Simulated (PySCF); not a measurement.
SMILES CCB(CC)OC (C₅H₁₃BO) (GFN2-xTB optimised geometry):

```
20

B     -0.384    -0.085     0.000
C     -1.204    -1.467     0.006
C     -1.800    -1.798    -1.369
H     -2.021    -1.432     0.733
H     -0.563    -2.297     0.308
H     -1.009    -1.894    -2.109
H     -2.478    -1.014    -1.699
H     -2.354    -2.735    -1.336
C      1.217    -0.085     0.000
C      1.836    -0.907    -1.135
H      1.574    -0.496     0.948
H      1.596     0.936    -0.060
H      1.537    -0.507    -2.101
H      1.511    -1.944    -1.080
H      2.922    -0.886    -1.079
O     -0.948     1.123     0.000
C     -2.321     1.420     0.006
H     -2.922     0.591     0.384
H     -2.475     2.297     0.638
H     -2.643     1.659    -1.011
```

Level of theory: PBE0/def2-SVP run with PySCF.

Problem. What are the frontier orbital energies and the dipole moment?

Solution. HOMO-2 -9.01 eV, HOMO-1 -8.82 eV, HOMO -7.37 eV, LUMO 0.63 eV, LUMO+1 1.80 eV; dipole moment 1.58 D.

On the same geometry PBE/def2-SVP (PySCF) gives HOMO-2 -7.46 eV, HOMO-1 -7.30 eV, HOMO -5.94 eV, LUMO -0.34 eV, LUMO+1 0.92 eV; dipole moment 1.53 D.

Meta-Löwdin charges at PBE0/def2-SVP: B1 0.32, C2 -0.30, C3 -0.28, H4 0.09, H5 0.10, H6 0.10, H7 0.09, H8 0.10, C9 -0.29, C10 -0.29, H11 0.10, H12 0.09, H13 0.09, H14 0.09, H15 0.10, O16 -0.34, C17 -0.08, H18 0.09, H19 0.11, H20 0.11.
